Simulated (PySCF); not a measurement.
HBeFS (SMILES [F][Be][SH]), singlet, at a GFN2-xTB geometry (such geometries of metal compounds can be far from the true shape).

Here is a job for PySCF.
```python
from pyscf import gto, scf, tdscf

mol = gto.M(
    atom='''
Be   -0.19378566    0.26092117   -0.59978916
F    -0.62158271    0.96319449   -1.70069751
S     0.35490341   -0.49897120    1.06114908
H     0.69093246   -1.72889590    0.72704890
''',
    basis='cc-pvdz',
    verbose=4,
)

mf = scf.RHF(mol)
mf.kernel()
td = mf.TDA()
td.nstates = 15
td.kernel()
td.analyze()
```

**Question.** What does this run give for the HOMO-LUMO gap, lowest excitation energy found, number of basis functions, HOMO energy, dipole moment, six lowest singlet excitation energies?

**Answer.** 
```json
{
 "HOMO-LUMO gap": "13.04 eV",
 "lowest_excitation_energy_found": "6.68 eV",
 "number_of_basis_functions": "51",
 "HOMO energy": "-10.59 eV",
 "dipole_moment": "1.53 D",
 "six_lowest_singlet_excitation_energies": "6.68, 7.05, 8.30, 8.57, 8.84, 9.52 eV"
}
```
